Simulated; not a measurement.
**Nudged elastic band run: BH5OSn**

Input file:

```yaml
crystal:
  periodic: [false, false, false]
  atoms:
    - { symbol: B, position_ang: [-0.550448, 0.760751, -1.385819] }
    - { symbol: O, position_ang: [-0.896092, 0.115852, -0.266554] }
    - { symbol: Sn, position_ang: [0.367736, -0.621315, 1.126343] }
    - { symbol: H, position_ang: [-1.438536, 1.138307, -2.126237] }
    - { symbol: H, position_ang: [0.6213, 0.971336, -1.669069] }
    - { symbol: H, position_ang: [-0.082571, 0.175537, 2.566367] }
    - { symbol: H, position_ang: [1.947999, -0.246766, 0.596413] }
    - { symbol: H, position_ang: [0.03062, -2.293692, 1.158556] }
basis:
  gaussian: { orbitals: def2-SVP }
hamiltonian:
  xc: pbe0
  dispersion: d4
neb:
  order_check: false
  images: 7
  f_tol: 0.03
  max_iterations: 6
  initial_path: idpp
  final_atoms:
    - { symbol: B, position_ang: [-0.66703214, 0.6413639, -1.3954082] }
    - { symbol: O, position_ang: [-0.11731303, 0.91151089, -0.20683392] }
    - { symbol: Sn, position_ang: [0.54284779, -0.44146234, 1.13954198] }
    - { symbol: H, position_ang: [-1.01389837, 1.57720613, -2.0910925] }
    - { symbol: H, position_ang: [-0.82161843, -0.50924191, -1.78237113] }
    - { symbol: H, position_ang: [-0.3960801, -0.14330741, 2.53271354] }
    - { symbol: H, position_ang: [2.19050208, -0.05258708, 1.35198625] }
    - { symbol: H, position_ang: [0.2826002, -1.98347217, 0.45146398] }
```

Launched with:

```bash
$ dft run input.yaml --threads 1 --pin off --max-ram 2048MiB --backend cpu --events-out ev --progress --plain --runs-dir out
```

Output, in part (warnings, iteration lines, the closing report on the highest movable image, with atoms numbered from 0):

```
NEB end point (image 0): max|allowed force component| = 6.093e-3 eV/Å (the criterion of neb.relax_end_points is 1.000e-2)
NEB end point (image 8): max|allowed force component| = 3.143e-3 eV/Å (the criterion of neb.relax_end_points is 1.000e-2)
NEB iter   1: max|band force component| = 1.033e0 eV/Å  barrier→ = 0.1339 eV  barrier← = 0.1338 eV  Δτ_max = 0.1719 Å  (216 SCF iters)
NEB iter   2: max|band force component| = 5.705e-1 eV/Å  barrier→ = 0.0303 eV  barrier← = 0.0303 eV  Δτ_max = 0.0650 Å  (199 SCF iters)
NEB iter   3: max|band force component| = 4.835e-1 eV/Å  barrier→ = 0.0245 eV  barrier← = 0.0245 eV  CI = image 7  Δτ_max = 0.0604 Å  (199 SCF iters)
NEB iter   4: max|band force component| = 1.851e-1 eV/Å  barrier→ = 0.0088 eV  barrier← = 0.0088 eV  CI = image 5  Δτ_max = 0.0139 Å  (200 SCF iters)
NEB iter   5: max|band force component| = 9.956e-2 eV/Å  barrier→ = 0.0076 eV  barrier← = 0.0076 eV  CI = image 4  Δτ_max = 0.0070 Å  (171 SCF iters)
NEB iter   6: max|band force component| = 2.979e-2 eV/Å  barrier→ = 0.0073 eV  barrier← = 0.0073 eV  CI = image 4  Δτ_max = 0.0000 Å  (331 SCF iters)
Total energy: -8631.22485660 eV, -317.1916630257 hartree
Atom 0 at    -0.698455     0.491305    -1.431346 Å, force    -0.018229     0.018235     0.016603 eV/Å
Atom 1 at    -0.767011     0.568719    -0.097802 Å, force     0.009689    -0.004249     0.000497 eV/Å
Atom 2 at     0.502771    -0.350753     1.180141 Å, force    -0.008606     0.001951    -0.013566 eV/Å
Atom 3 at    -1.528764     1.098760    -2.080857 Å, force     0.007173    -0.007819    -0.012503 eV/Å
Atom 4 at     0.166825    -0.165118    -1.996740 Å, force     0.007729    -0.006623     0.013365 eV/Å
Atom 5 at    -0.093697     0.119900     2.705855 Å, force     0.002928    -0.003158     0.001778 eV/Å
Atom 6 at     2.059968     0.262838     0.841104 Å, force    -0.000272     0.002379    -0.004821 eV/Å
Atom 7 at     0.358372    -2.025641     0.879644 Å, force    -0.000413    -0.000716    -0.001352 eV/Å
Dipole moment:     0.362392    -0.260658     0.450203 e Å
```

It converged. The top lies less than 8 meV above the higher end, about what the thresholds resolve: that end is a shoulder or a very shallow well. Another band between the same ends (7 images) ends at a top of the same energy, where a vibrational analysis finds 1 clearly imaginary mode.

Final band (atoms are numbered from 1 in the order of the input):

```csv
image,path coordinate (Å),energy (eV),dihedral B1–O2–Sn3–H8 (°)
0,0.00,0.000,-120
1,0.38,0.001,-105
2,0.76,0.004,-90
3,1.14,0.006,-75
4,1.52,0.007,-60
5,1.90,0.006,-46
6,2.29,0.004,-30
7,2.67,0.001,-14
8,3.06,0.000,1
```

The run took 2.6 min on 1 CPU thread of a shared host.
